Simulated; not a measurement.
Values are calculated unless marked as measured or tabulated.
Ds I, configuration [Rn] 5f14 6d9 7s1 (a chosen configuration; the ground configuration is not known).

Level of theory: scalar-relativistic Kohn-Sham, LDA (Slater exchange, Perdew-Wang correlation), spin-polarised, spherical densities, point nucleus; open shells are filled with parallel spins first (spin-orbit coupling, left out, can overturn this in heavy ions); hard spherical wall at 8 bohr (a radial shooting solver on a logarithmic mesh with Libxc functionals).

Energy parts (eV):
total: -1218525.97
kinetic: 1613177.74
electron-nucleus: -3250496.93
Hartree: 436204.31
exchange-correlation: -17411.09

Orbitals (lengths in bohr, moments of r in powers of bohr; r(max) is where P^2 peaks):
orbital  occ.  eigenvalue (eV)       <r^4>      <r^2>      <r>    r(max)
1s up       1        -184095.9   6.844e-08  0.0001481  0.01008  0.005471
1s down     1        -184095.9   6.844e-08  0.0001481  0.01008  0.005471
2s up       1        -37147.62   8.449e-06   0.002162  0.04239   0.03533
2s down     1        -37147.58   8.449e-06   0.002162  0.04239   0.03533
2p up       3        -28075.74  0.00001011   0.002234  0.04257   0.03266
2p down     3        -28075.71  0.00001011   0.002234  0.04257   0.03266
3s up       1        -9892.585   0.0003014    0.01408   0.1106    0.1022
3s down     1        -9892.563   0.0003014    0.01408   0.1106    0.1022
3p up       3        -7471.316   0.0004427    0.01681   0.1202    0.1106
3p down     3        -7471.295   0.0004427    0.01681   0.1202    0.1106
3d up       5        -5984.143   0.0003553    0.01432   0.1108   0.09152
3d down     5        -5984.114   0.0003553    0.01432   0.1108   0.09152
4s up       1        -2788.945    0.005664    0.06305   0.2363    0.2266
4s down     1        -2788.910    0.005664    0.06305   0.2363    0.2266
4p up       3        -2007.042    0.009163    0.07967   0.2649    0.2533
4p down     3        -2007.007    0.009163    0.07967   0.2649    0.2533
4d up       5        -1441.255     0.01115    0.08591   0.2735    0.2560
4d down     5        -1441.216     0.01115    0.08591   0.2735    0.2560
4f up       7        -907.3651     0.01028    0.07809   0.2602    0.2159
4f down     7        -907.3279     0.01028    0.07809   0.2602    0.2159
5s up       1        -705.4779     0.08313     0.2448   0.4679    0.4526
5s down     1        -705.4087     0.08313     0.2448   0.4679    0.4526
5p up       3        -446.6417      0.1529     0.3295   0.5419    0.5186
5p down     3        -446.5709      0.1529     0.3295   0.5418    0.5186
5d up       5        -242.5461      0.2680     0.4270   0.6139    0.5716
5d down     5        -242.4632      0.2678     0.4269   0.6138    0.5716
5f up       7         -55.7121      0.7583     0.6628   0.7528    0.6401
5f down     7         -55.5665      0.7521     0.6609   0.7520    0.6400
6s up       1        -119.8842       1.553      1.050   0.9704    0.9069
6s down     1        -119.6193       1.545      1.047   0.9694    0.9066
6p up       3         -53.0850       4.260      1.699    1.230     1.109
6p down     3         -52.5994       4.210      1.690    1.227     1.108
6d up       5          -6.2089       37.22      4.448    1.938     1.498
6d down     4          -5.4152       38.54      4.482    1.941     1.491
6f up       0           7.4458       840.5      26.56    5.015     5.230
6f down     0           7.6791       869.1      27.11    5.074     5.295
7s up       1          -8.6958       91.40      7.686    2.606     2.207
7s down     0          -7.8495       97.36      7.890    2.636     2.211
7p up       0          -0.6960       374.4      16.48    3.862     3.421
7p down     0          -0.1978       404.1      17.19    3.949     3.534
7d up       0           4.9252       820.6      25.92    4.894     5.154
7d down     0           5.1441       839.0      26.25    4.928     5.207

The highest occupied level is 6d down at -5.415 eV. The configuration is held as typed, so some empty levels lie below it. The pressure on the wall is 0.0579 GPa. Spin moment in Bohr magnetons: 2.

Time and hardware: the run behind this took 0.44 s (wall time) on one thread (processor not recorded).
